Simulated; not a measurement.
Results of a calculation; reference values are marked as such.
Trend from Hf to Rn: ionisation energy by Delta-SCF between NIST ground configurations, and size. Code: a radial shooting solver on a logarithmic mesh with Libxc functionals. Model: non-relativistic Kohn-Sham, LDA (Slater exchange, Perdew-Wang correlation), spin-polarised, spherical densities, point nucleus; open shells are filled with parallel spins first (spin-orbit coupling, left out, can overturn this in heavy ions).

| species | configuration | IE (eV) | NIST (eV) | kind | -e(HOMO) (eV) | r at 0.001 e/bohr^3 (bohr) |
|---|---|---|---|---|---|---|
| Hf | [Xe] 4f14 5d2 6s2 | 8.316 | 6.825 | exp. | 4.188 (6s) | 5.09 |
| Ta | [Xe] 4f14 5d3 6s2 | 6.832 | 7.550 | exp. | 4.279 (6s) | 5.00 |
| W | [Xe] 4f14 5d4 6s2 | 6.967 | 7.864 | exp. | 4.342 (6s) | 4.92 |
| Re | [Xe] 4f14 5d5 6s2 | 7.077 | 7.834 | exp. | 4.389 (6s) | 4.84 |
| Os | [Xe] 4f14 5d6 6s2 | 7.570 | 8.438 | exp. | 4.730 (6s) | 4.77 |
| Ir | [Xe] 4f14 5d7 6s2 | 7.963 | 8.967 | exp. | 4.999 (6s) | 4.70 |
| Pt | [Xe] 4f14 5d9 6s1 | 7.748 | 8.959 | exp. | 4.698 (6s) | 4.43 |
| Au | [Xe] 4f14 5d10 6s1 | 7.755 | 9.226 | exp. | 4.666 (6s) | 4.37 |
| Hg | [Hg] | 8.829 | 10.438 | exp. | 5.582 (6s) | 4.53 |
| Tl | [Hg] 6p1 | 5.671 | 6.108 | exp. | 2.955 (6p) | 4.78 |
| Pb | [Hg] 6p2 | 7.252 | 7.417 | exp. | 4.208 (6p) | 4.87 |
| Bi | [Hg] 6p3 | 8.715 | 7.286 | exp. | 5.395 (6p) | 4.85 |
| Po | [Hg] 6p4 | 8.704 | 8.418 | exp. | 5.385 (6p) | 4.80 |
| At | [Hg] 6p5 | 10.305 | 9.318 | exp. | 6.704 (6p) | 4.73 |
| Rn | [Rn] | 11.823 | 10.749 | exp. | 7.977 (6p) | 4.64 |

Reference values: NIST Atomic Spectra Database (exp. = measured, semi-emp. = semi-empirical, theory = theoretical value adopted there). Relativity is left out here, which matters for elements this heavy. Open shells are spherical and high-spin; term and fine-structure splittings are not resolved.

Timing: 30 timed runs behind this took 0.17 to 0.29 s of wall time each (median 0.19 s), on one thread (processor not recorded).
